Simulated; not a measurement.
Stepwise reaction of `[CH3][Ge]([OH])([OH])[Cl]` with hydrogen fluoride, as a gas-phase model of exchange steps in deposition or etching. ΔE in kJ/mol; ΔG adds harmonic PBE0-D4 terms to CCSD(T)/CBS, at 1 bar.

Calculated with an electronic-structure code (gas phase, PBE0-D4/def2-TZVP geometries, no zero-point term in ΔE). CBS: MP2 limit from def2 TZ/QZ plus the TZ coupled-cluster correction, frozen cores. This one scheme is used for every species. DFT in def2-TZVPP. B3LYP here is the variant with VWN-RPA as its local correlation; programs differ in this. For Ge outer-core shells are correlated without core-valence functions, which leaves a few kJ/mol of doubt a bond. Scalar relativity is left out up to krypton. Each species was taken in one conformer, which may not be the lowest.

```json
{"step": "1", "reaction": "`[CH3][Ge]([OH])([OH])[Cl]` + H–F → `[CH3][Ge]([OH])([F])[Cl]` + H₂O", "PBE-D4": "-30.5", "B3LYP-D4": "-32.3", "ωB97M-V": "-32.1", "CCSD(T)/CBS": "-27.3", "ΔG(400 K)": "-27.3"}
{"step": "2", "reaction": "`[CH3][Ge]([OH])([F])[Cl]` + H–F → `[CH3][Ge]([F])([F])[Cl]` + H₂O", "PBE-D4": "-22.8", "B3LYP-D4": "-24.0", "ωB97M-V": "-23.9", "CCSD(T)/CBS": "-19.9", "ΔG(400 K)": "-20.6"}
```

(1) By hand: ΔE of the 2 steps together at CCSD(T)/CBS.

Answers

(1) (-27.3) + (-19.9) = -47.2 kJ/mol, or -23.6 kJ/mol a step.

In ΔE each step is higher than the one before. All are downhill at CCSD(T)/CBS. ΔG lies between -27.3 and -20.6 kJ/mol a step. PBE-D4 differs from CCSD(T)/CBS by -3.2 to -2.9 kJ/mol a step. Isolated molecules leave out the surface, adducts and barriers. Largest T1 diagnostic: 0.011.

Wall times of runs on species here (2 to 10 atoms): PBE-D4/def2-TZVPP single point (5 runs), 0.2 to 6.5 s each on 2 to 4 threads; PBE0-D4/def2-TZVP vibrational analysis (5 runs), 0.8 s to 3.1 min each on 2 to 4 threads, plus one NVIDIA H100 GPU for one of the runs. The processor was AMD EPYC 7R13 (where recorded). Some hosts and some GPUs were shared with other jobs. The program was a development build.
